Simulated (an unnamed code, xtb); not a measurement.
C5H3ClO: which of two isomers lies lower

We compare X, `O=C=C1C=C[C@@H]1Cl`, a singlet, with Y, `C#CC(=O)/C=C\Cl`, a singlet. Both are isolated molecules in the gas phase, relaxed with B3LYP/def2-SVP; each stands in its lowest conformer found.

Question: Estimate E(Y) − E(X) at the level CCSD(T)/def2-SVP + ΔMP2/def2-TZVPP.

Answer: Calculated at CCSD(T)/def2-SVP + ΔMP2/def2-TZVPP: E(Y) − E(X) = +15.4 kJ/mol, so structure X lies lower.

The same difference at several levels:

```tsv
level	geometry	E(Y) − E(X) (kJ/mol)	departure from the last row (kJ/mol)	job, with rough time for the two
GFN2-xTB	GFN2-xTB	+69.4	+54.0	optimisation
HF/STO-3G	GFN2-xTB	+62.4	+47.0	single point, 1 s
r2SCAN-D4/def2-SVP	GFN2-xTB	+46.0	+30.7	single point, 4.6 s
B3LYP/def2-SVP	B3LYP/def2-SVP	+27.1	+11.8	optimisation, 50 s
HF/def2-SVP	B3LYP/def2-SVP	+8.8	−6.6	part of the CCSD(T) run
MP2/def2-SVP	B3LYP/def2-SVP	+24.6	+9.2	part of the CCSD(T) run
CCSD(T)/def2-SVP	B3LYP/def2-SVP	+18.6	+3.2	single point
CCSD(T)/def2-SVP + ΔMP2/def2-TZVPP	B3LYP/def2-SVP	+15.4		single point, 59 s
```

As drawn, Y has 1 C≡C in place of 1 C=C, 1 C–C. Structure X has a 4-membered ring, Y no ring.

None of the levels shown reverses the order. The largest departure from CCSD(T)/def2-SVP + ΔMP2/def2-TZVPP is that of GFN2-xTB, 54.0 kJ/mol. The last row adds to CCSD(T) the change of the MP2 difference between the two basis sets, here −3.2 kJ/mol.

With thermal terms from frequencies at re-optimised GFN2-xTB minima (ideal gas, soft modes damped towards free rotors, one conformer each, 298.15 K, 1 atm): on the last row, ΔE + ΔZPE = +8.8, ΔH = +11.1, ΔG = +6.4 kJ/mol.

The correlated steps freeze 11 core orbitals. Mirror images aren't counted in ΔG. Run with the unnamed code, xtb 6.7.1; the last row on 2 threads of Arm Neoverse V1 on a shared host.
